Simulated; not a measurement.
The numbers below are computed, except where a source is named.
Species: U28+. Configuration: [Kr] 4d10 4f14 5s2 5p2. Level of theory: scalar-relativistic Kohn-Sham, exchange-only LDA, spin-polarised, spherical densities, point nucleus; open shells are filled with parallel spins first (spin-orbit coupling, left out, can overturn this in heavy ions) (a radial shooting solver on a logarithmic mesh with Libxc functionals).

Normalised radial functions P(r) = r R(r), r in bohr:

r,4d up,5p down
0.001802,0.0003,0.0158
0.002346,0.0006,0.0239
0.003055,0.0011,0.0362
0.003977,0.0022,0.0543
0.005179,0.0045,0.0808
0.006744,0.0089,0.1184
0.008781,0.0175,0.1701
0.01143,0.0341,0.2372
0.01489,0.0650,0.3174
0.01939,0.1206,0.3999
0.02525,0.2156,0.4605
0.03287,0.3669,0.4586
0.0428,0.5837,0.3443
0.05574,0.8479,0.0855
0.07258,1.0838,-0.2791
0.0945,1.1406,-0.5910
0.1231,0.8327,-0.6003
0.1615,0.0478,-0.1298
0.2103,-0.9646,0.5762
0.2739,-1.7416,0.9209
0.3566,-1.8624,0.4184
0.4643,-1.3593,-0.6736
0.6046,-0.6736,-1.4513
0.7873,-0.2114,-1.3152
1.025,-0.0372,-0.6476
1.335,-0.0031,-0.1659
1.738,-0.0001,-0.0193
2.263,0.0000,-0.0008

4d up: eigenvalue -1446.6 eV, 1 radial node at r = 0.164 bohr, <r> = 0.352 bohr, 90 % of the charge inside 0.520 bohr. 5p down (empty): eigenvalue -849.27 eV, 3 radial nodes at r = 0.0596, 0.170, 0.397 bohr, <r> = 0.671 bohr, 90 % of the charge inside 0.939 bohr.

The calculation behind this needed 0.45 s of wall time on one thread (processor not recorded).
